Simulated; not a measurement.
(Me2B-mu-H)2 (C₄H₁₄B₂), relaxed as a singlet with RKS B3LYP-D4/def2-SVP, starting from the GFN2-xTB geometry. Force threshold 0.02 eV/Å.

Start:

```tsv
atom	x (Å)	y (Å)	z (Å)
B1	-0.9026	0.1932	-0.0258
B2	0.9020	-0.1930	0.0278
C3	-1.6258	0.6439	-1.3835
C4	-1.8269	0.0946	1.2801
C5	1.8233	-0.0937	-1.2802
C6	1.6290	-0.6445	1.3833
H7	-0.1908	-0.9180	-0.2017
H8	0.1905	0.9180	0.2058
H9	-2.0826	1.6271	-1.2823
H10	-2.4297	-0.0397	-1.6506
H11	-0.9531	0.6927	-2.2365
H12	-2.2981	1.0503	1.5052
H13	-2.6378	-0.6182	1.1382
H14	-1.2859	-0.2121	2.1724
H15	2.6415	0.6097	-1.1363
H16	2.2839	-1.0522	-1.5135
H17	1.2828	0.2243	-2.1684
H18	0.9604	-0.6920	2.2393
H19	2.4354	0.0374	1.6467
H20	2.0841	-1.6279	1.2798
```

```
step  energy (eV)  largest force component (eV/Å)  SCF passes
   1   -5726.9216                           0.694          14
   2   -5727.0030                           0.246          17
   3   -5727.0158                           0.097          18
   4   -5727.0164                           0.034          12
   5   -5727.0166                           0.001          12
```

Force components are those of the run's own axes.

End:

Cartesian coordinates in Å:
```
B -0.897 0.192 -0.027
B 0.897 -0.192 0.027
C -1.584 0.638 -1.390
C -1.783 0.084 1.289
C 1.783 -0.084 -1.289
C 1.584 -0.637 1.390
H -0.194 -0.935 -0.208
H 0.194 0.935 0.208
H -2.053 1.630 -1.270
H -2.404 -0.057 -1.644
H -0.910 0.690 -2.258
H -2.260 1.056 1.504
H -2.609 -0.631 1.130
H -1.241 -0.229 2.193
H 2.611 0.629 -1.129
H 2.258 -1.057 -1.505
H 1.241 0.231 -2.193
H 0.910 -0.689 2.258
H 2.404 0.057 1.644
H 2.053 -1.630 1.270
```

By distances, no bond broke or formed. The bond that changes most is C6–H19, from 1.09 to 1.10 Å (atoms count from 1).

No frequencies were taken in this run, so the end may be a saddle point.

Hardware: 4 threads of Intel Xeon on a shared host. Wall time 18 s.
